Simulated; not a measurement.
Reactions of CH$_{7}$AlGe (`[AlH2][CH2][GeH3]`).

Computed with an electronic-structure code on PBE0-D4/def2-TZVP structures; ΔE is electronic, products minus reactants. CBS: MP2 limit from def2 TZ/QZ plus the TZ coupled-cluster correction, frozen cores. This one scheme is used for every species. DFT in def2-TZVPP. For Ge outer-core shells are correlated without core-valence functions, which leaves a few kJ/mol of doubt a bond. Scalar relativity is left out up to krypton. One conformer a species, not always the lowest.

```
                                                                       reaction  CCSD(T)/CBS(def2) (kcal/mol)
              `[AlH2][CH2][GeH3]` + `BOC=C` → `BO[C](=C)[GeH3]` + `[CH3][AlH2]`                             ?
      `[AlH2][CH2][GeH3]` + `F[SiH]1CN1` → `F[SiH]1C[N]1[GeH3]` + `[CH3][AlH2]`                          -6.3
                  `[AlH2][CH2][GeH3]` + `N=CO` → `N=C[O][AlH2]` + `[CH3][GeH3]`                             ?
                `[AlH2][CH2][GeH3]` + `C1=CN1` → `[GeH3][CH2]N1C=C1` + `[AlH3]`                          18.8
                              `[AlH2][CH2][GeH3]` + H–F → `F[CH2][AlH2]` + GeH₄                             ?
               `[AlH2][CH2][GeH3]` + `C=NC` → `C/N=[CH]\[GeH3]` + `[CH3][AlH2]`                           5.3
     `[AlH2][CH2][GeH3]` + `N[SiH](O)F` → `O[SiH](F)[NH][GeH3]` + `[CH3][AlH2]`                          -2.3
`[AlH2][CH2][GeH3]` + `[CH3][AlH][SiH3]` → `[SiH3][AlH][GeH3]` + `C[CH2][AlH2]`                           6.6
            `[AlH2][CH2][GeH3]` + `O[SiH3]` → `[SiH3][O][GeH3]` + `[CH3][AlH2]`                          -8.7
        `[AlH2][CH2][GeH3]` + `C=C(C)C=O` → `C=[C]([GeH3])C=O` + `C[CH2][AlH2]`                           9.8
```

Fill in the missing values. (Estimate.)

Computed: `[AlH2][CH2][GeH3]` + `BOC=C` → `BO[C](=C)[GeH3]` + `[CH3][AlH2]`: +3.8 kcal/mol; `[AlH2][CH2][GeH3]` + `N=CO` → `N=C[O][AlH2]` + `[CH3][GeH3]`: -27.1 kcal/mol; `[AlH2][CH2][GeH3]` + H–F → `F[CH2][AlH2]` + GeH₄: +29.5 kcal/mol.

Largest T1 diagnostic: 0.015, for `N=C[O][AlH2]`.

Wall-clock times of runs on species here (2 to 12 atoms): PBE0-D4/def2-TZVPP single point (26 runs), 0.15 to 13 s each on 2 to 4 threads; PBE0-D4/def2-TZVP vibrational analysis (21 runs), 1.2 s to 7.1 min each on 2 to 4 threads, plus one NVIDIA H100 GPU for one of the runs. They ran on various AMD EPYC, Arm Neoverse and Intel Xeon processors (where recorded). Some hosts and some GPUs were shared, so the times are rough. The program was a development build.
